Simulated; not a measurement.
`C[SiH2]B(F)F` + `C=CCC(F)S` → `C[SiH2]C(F)S` + `C=CCB(F)F`  (formal exchange of groups at the Si–B bond)

Program: an electronic-structure code. Geometries: PBE0-D4/def2-TZVP. ΔE: electronic, gas phase. CCSD(T)/CBS adds triple-zeta CCSD(T) − MP2 to the extrapolated MP2 energy (def2 sets, frozen cores). Functionals use def2-TZVPP. B3LYP here is the variant with VWN-RPA as its local correlation; programs differ in this. Each species was taken in one conformer, which may not be the lowest.

```
             level  ΔE (kJ/mol)  difference from CCSD(T)/CBS
            PBE-D4        -42.7                          2.7
         r2SCAN-D4        -48.5                         -3.1
           PBE0-D4        -44.5                          0.9
          B3LYP-D4        -47.7                         -2.3
           ωB97M-V        -50.1                         -4.7
            B2PLYP        -47.1                         -1.7
               PBE        -42.5                          2.9
            r2SCAN        -48.6                         -3.2
              PBE0        -44.4                          1.0
             B3LYP        -47.3                         -1.9
    MP2/def2-TZVPP        -46.6                         -1.2
SCS-MP2/def2-TZVPP        -44.6                          0.8
CCSD(T)/def2-TZVPP        -42.8                          2.6
    MP2/def2-QZVPP        -48.3                         -2.9
SCS-MP2/def2-QZVPP        -46.3                         -0.9
     MP2/CBS(def2)        -49.2                         -3.8
       CCSD(T)/CBS        -45.4                            0
```

Largest T1 diagnostic among the species: 0.013.

CCSD(T)/CBS has its own doubt, a few kJ/mol and more with outer-core shells, so smaller differences from it don't rank the levels.

Wall-clock times of runs on species here (10 to 13 atoms): PBE-D4/def2-TZVPP single point (4 runs), 1.3 to 2.9 s each on 2 to 4 threads, plus one NVIDIA H100 GPU for one of the runs; PBE0-D4/def2-TZVP vibrational analysis (2 runs), 80 s to 3.7 min each on 4 threads. They ran on various AMD EPYC, Arm Neoverse and Intel Xeon processors (where recorded). Some hosts and some GPUs were shared, so the times are rough. The program was a development build.
